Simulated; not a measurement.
All-electron atom: Md LXXXIII in [Ar] 3d1 (the NIST ground configuration). Method: Dirac Kohn-Sham, PBE, spin-unpolarised, spherical densities, finite nucleus; open shells fill j = l - 1/2 first; Fermi nuclear charge, rms radius 5.89 fm (estimated from 0.836 A^(1/3) + 0.57 fm); computed with a radial shooting solver on a logarithmic mesh with Libxc functionals.

Radial electron density D(r) = 4 pi r^2 rho(r):

r (bohr)  D(r) (e/bohr)
0.001452          58.49
0.001802          73.17
0.002236          89.91
0.002775          108.1
0.003417          126.0
0.00424           143.2
0.005263          156.7
0.006531          164.3
0.008106          164.3
0.01006           157.4
0.01239           147.7
0.01537           141.0
0.01908           144.7
0.02368           160.2
0.02939           178.8
0.03648           183.0
0.04491           161.3
0.05574           120.0
0.06917           87.53
0.08585           83.52
0.1066            91.70
0.1312            80.82
0.1628            47.27
0.2021            16.68
0.2508            3.242
0.3113           0.3078
0.3863          0.01224

D(r) has 3 maxima, at r = 0.00731, 0.0342, 0.108 bohr, and minima at 0.0161, 0.0793 bohr, inside which lie 2.16, 10.74 electrons.

Cost: the calculation behind this needed 0.06 s of wall time on one thread (processor not recorded).
